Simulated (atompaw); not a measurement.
Plane-wave convergence, PAW (atompaw) potential for holmium

* Element: holmium (Ho)
* Generator: atompaw 4.2.0.5
* Type: PAW
* Functional: PBE
* Relativity: scalar-relativistic
* Frozen core: [Kr] 4d10
* Valence charge: 21
* Reference configuration: 4f11 5s2 5p6 5d0 6s2 6p0
* Partial waves: 5s (bound): rc 2.00 bohr; 6s (bound): rc 3.00 bohr; 5p (bound): rc 2.65 bohr; 6p (bound, empty): rc 3.00 bohr; 5d (bound, empty): rc 3.00 bohr; 5d channel at 0.3 Ry: rc 3.00 bohr; 4f (bound): rc 1.45 bohr; 4f channel at 0.3 Ry: rc 1.45 bohr
* Local potential: troulliermartins scheme with l = 4 at -0.5 Ry, radius 2.25 bohr
* Core correction: smooth core density matched at 1.95 bohr
* Augmentation charge: sinc compensation charge, radius 2.40 bohr; PAW radius 3.00 bohr; waves and projectors: custom rrkj vanderbiltortho

The pseudo-atom Hamiltonian at the reference potential is diagonalised in spherical Bessel functions j_l(qr) that vanish at 20 bohr, with q² up to the cutoff. All-electron valence levels (Ry): 5s -3.7028, 6s -0.2785, 5p -1.9013, 6p -0.0843, 5d -0.0767, 4f -0.2312.

Q: How do the lowest levels (Ry) of each channel move with the cutoff, and are there ghosts?

A:

```
cutoff (Ry)     s #1     s #2     p #1     p #2     d #1     f #1  Σ f·Δε (mRy)
          8  -3.6400  -0.2785  -1.8732  -0.0842  -0.0726   0.0955        3887.5
         18  -3.7024  -0.2785  -1.9012  -0.0842  -0.0766   0.0955        3594.6
         40  -3.7027  -0.2785  -1.9013  -0.0842  -0.0766  -0.0210        2312.0
         60  -3.7027  -0.2785  -1.9013  -0.0842  -0.0766  -0.2277          38.1
        110  -3.7028  -0.2785  -1.9013  -0.0842  -0.0766  -0.2310           1.3
        180  -3.7028  -0.2785  -1.9013  -0.0842  -0.0766  -0.2311           0.3
        400  -3.7028  -0.2785  -1.9013  -0.0842  -0.0766  -0.2312           0.0
```

Result: no extra level below or beside the all-electron valence levels (s, p, d, f tested); 10 mRy is reached at 90 Ry and 1 mRy at 140 Ry.

Time and hardware: the atompaw run behind this took 1.9 min of wall time on one thread (processor not recorded).
